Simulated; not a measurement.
Reactions of C3H11BSi (`CCBC[SiH3]`).

Computed with an electronic-structure code on PBE0-D4/def2-TZVP structures; ΔE is electronic, products minus reactants. CCSD(T)/CBS adds triple-zeta CCSD(T) − MP2 to the extrapolated MP2 energy (def2 sets, frozen cores). This one scheme is used for every species, atoms too. For atomizations the MP2-based limit and the directly extrapolated one differ by several kJ/mol either way, and by 10 to 25 for some Ge, Se and Sn compounds, so smaller differences from it don't rank the levels. Open shells (•) are unrestricted, without spin–orbit coupling. Spin–orbit coupling would lower the free atoms: a little for B, C, Si. For Ga outer-core shells are correlated without core-valence functions, so the limit isn't a true one: a few kJ/mol of doubt a bond, and 10 to 20 or more in all where bonds break to atoms. Scalar relativity is left out up to krypton. One conformer a species, not always the lowest.

```tsv
reaction	HF/CBS(def2) (kJ/mol)
`CCBC[SiH3]` → `C[SiH2]B(C)C`	-5
`CCBC[SiH3]` + `BC(C)(F)[SiH3]` → `CC(F)([SiH3])[SiH3]` + `BCBCC`	7
`CCBC[SiH3]` + `C=C[Si](N)(O)F` → `C=C[Si](N)(F)O[SiH3]` + `CBCC`	-118
`CCBC[SiH3]` → `CB[SiH2]CC`	50
`CCBC[SiH3]` + `C[SiH2]O[SiH2]F` → `F[SiH2]BC[SiH3]` + `CCO[SiH2]C`	249
`CCBC[SiH3]` + `OCS` → `OC([SiH3])S` + `CBCC`	38
`CCBC[SiH3]` + BH₃ → `BBCC` + `C[SiH3]`	22
`CCBC[SiH3]` + H₂S → `[SiH3]CBS` + ethane	-90
`CCBC[SiH3]` → B• + 3 C• + 11 H• + Si•	4555
`CCBC[SiH3]` + `C#C[SiH2][GaH2]` → `C#CBCC` + `[SiH3]C[SiH2][GaH2]`	14
```

Give the CCSD(T)/CBS values in the same order. (Estimate.)

The program gave: -15, 20, -91, 46, 236, 31, 24, -94, 5858, -8 kJ/mol.

Largest T1 diagnostic: 0.014, for B•.

Wall times of runs on species here (3 to 16 atoms): PBE0-D4/def2-TZVP relaxation (23 runs), 0.6 s to 4 min each on 2 to 4 threads, plus one NVIDIA H100 GPU for one of the runs; PBE0-D4/def2-TZVP vibrational analysis (17 runs), 2.9 s to 5.3 min each on 2 to 4 threads. They ran on various AMD EPYC, Arm Neoverse and Intel Xeon processors (where recorded). Some hosts and some GPUs were shared, so the times are rough. The program was a development build.
